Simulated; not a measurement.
These are the eigenvalues of the occupied orbitals of an atom or ion with whole-number occupations (eV). Method: Dirac Kohn-Sham, PBE, spin-unpolarised, spherical densities, finite nucleus; Fermi nuclear charge, rms radius of each element as measured or else 0.836 A^(1/3) + 0.57 fm; computed with a radial shooting solver on a logarithmic mesh with Libxc functionals.

| orbital | eigenvalue |
|---|---|
| 1s1/2 | -186711.2 |
| 2s1/2 | -44344.04 |
| 2p1/2 | -43473.24 |
| 2p3/2 | -34055.98 |
| 3s1/2 | -17214.87 |
| 3p1/2 | -16872.93 |
| 3p3/2 | -14327.56 |
| 4s1/2 | -8910.371 |

Which element is it, and in what charge state? The configuration may be excited. Open shells, if any, fill j = l - 1/2 first.

Answer. Z = 109, meitnerium, charge +90: Mt90+ in [Ar] 4s1. The list shows which subshells hold electrons but not how many an open one holds; the 1s level, -6861.5 hartree, gives Z - s = 117.1 by -(Z - s)^2/2, which with screening and relativity narrows Z to a few neighbours, and the depths of the outer levels then fix element, charge and occupations together.

The run behind this took 0.09 s of wall time on one thread (processor not recorded).
